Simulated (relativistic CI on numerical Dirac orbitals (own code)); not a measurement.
# Line list: Electric-dipole lines, Ac LIV

Computed by Dirac-Coulomb-Breit CI, separate exchange-only KLI orbitals for each configuration, QED by a radiative potential, unscaled Slater integrals (own radial code, finite nucleus).

Configurations in the expansion (outside the closed core [Ar] 3d10): 4s²4p⁶, 4s²4p⁵4d, 4s²4p⁵4f, 4s4p⁶4d, 4s4p⁶4f, 4p⁶4d4f, 4s²4p⁵5s, 4p⁶4d², 4p⁵4d³, 4p⁵4d²4f, 4p⁵4d²5s, 4p⁶4f², 4p⁵4d4f², 4p⁵4f³, 4p⁵4f²5s. Double excitations out of closed p, d and f shells are left out; levels of such configurations are missing from the list, as are those of other unlisted configurations, and high levels can miss mixing partners.

```tsv
λ vac (nm)	Lower	Upper	A (s⁻¹)	gf	Branching (%)
1.0929	4s²4p⁶ ¹S0 [1]	4s²4p⁵5s ¹P°1 [35]	1.22e+13	6.57e-01	99.9
2.5453	4s²4p⁶ ¹S0 [1]	4s²4p⁵4d ¹P°1 [11]	7.04e+12	2.05e+00	100.0
2.9434	4s²4p⁵4d ¹D°2 [7]	4s4p⁶4d ¹D2 [25]	2.04e+12	1.32e+00	40.1
2.9838	4s²4p⁵4d ³F°3 [4]	4s4p⁶4d ³D2 [23]	3.34e+12	2.23e+00	62.9
2.9878	4s²4p⁵4d ³P°1 [3]	4s4p⁶4d ³D1 [22]	2.42e+12	9.73e-01	41.3
2.9946	4s²4p⁵4f ³G5 [18]	4s4p⁶4f ³F°4 [32]	3.13e+12	3.79e+00	56.6
2.9974	4s²4p⁵4d ³F°4 [6]	4s4p⁶4d ³D3 [24]	2.98e+12	2.81e+00	59.4
2.9994	4s²4p⁵4f ³G4 [16]	4s4p⁶4f ³F°3 [31]	3.13e+12	2.96e+00	54.4
3.0753	4s²4p⁵4d ³D°3 [8]	4s4p⁶4d ³D3 [24]	1.37e+12	1.36e+00	27.4
3.9275	4p⁶4d² ¹G4 [40]	4p⁶4d4f ¹H°5 [126]	2.23e+12	5.68e+00	n/a
4.0361	4s²4p⁵4d ³D°2 [5]	4s²4p⁵4f ³F3 [17]	6.97e+11	1.19e+00	75.3
4.0386	4s²4p⁵4d ³F°2 [10]	4s²4p⁵4f ³G3 [26]	8.58e+11	1.47e+00	95.6
4.0659	4s²4p⁵4d ³F°3 [4]	4s²4p⁵4f ³G4 [16]	8.46e+11	1.89e+00	95.5
4.2358	4s²4p⁶ ¹S0 [1]	4s²4p⁵4d ¹P°1 [9]	1.89e+12	1.53e+00	100.0
4.2647	4p⁶4d² ³F4 [42]	4p⁵4d³ ³F°4 [135]	2.01e+12	4.93e+00	n/a
4.3760	4p⁶4d² ³F4 [42]	4p⁶4d4f ³G°5 [132]	1.27e+12	4.02e+00	n/a
4.5715	4s²4p⁵4d ³P°2 [13]	4s²4p⁵4f ³D3 [28]	7.50e+11	1.65e+00	81.0
4.5913	4s²4p⁵4d ³F°4 [6]	4s²4p⁵4f ³G5 [18]	6.33e+11	2.20e+00	100.0
4.6161	4s²4p⁵4d ³D°3 [8]	4s²4p⁵4f ³F4 [20]	5.80e+11	1.67e+00	87.3
4.6213	4s²4p⁵4d ³F°3 [15]	4s²4p⁵4f ³G4 [29]	6.28e+11	1.81e+00	99.5
```

Terms are leading LS components. Brackets give the number of a level in order of energy, since labels repeat. The list gives strong lines, with weight on those to low levels, without lines whose two gauges differ by over a factor of 2.5, among the lowest 200 of 1757 levels, so that lines to higher ones, which can be the strongest, are missing. Levels whose partners in the same complex of configurations lie outside the list can be far off, and so can their lines. Rates are taken at the computed energies, electric ones in the length gauge.

At this charge energies of transitions that change n are usually good to better than 1 %, and those within a shell (Δn = 0) to a few per cent.

LS names give the leading component of a level, which can be under half, so a name can repeat, a term be missing and a line seem to break the LS rules.

Run time: the run behind this took 1.6 s on one thread of Intel Xeon 6975P-C (Granite Rapids). The host was shared, so the time is rough.
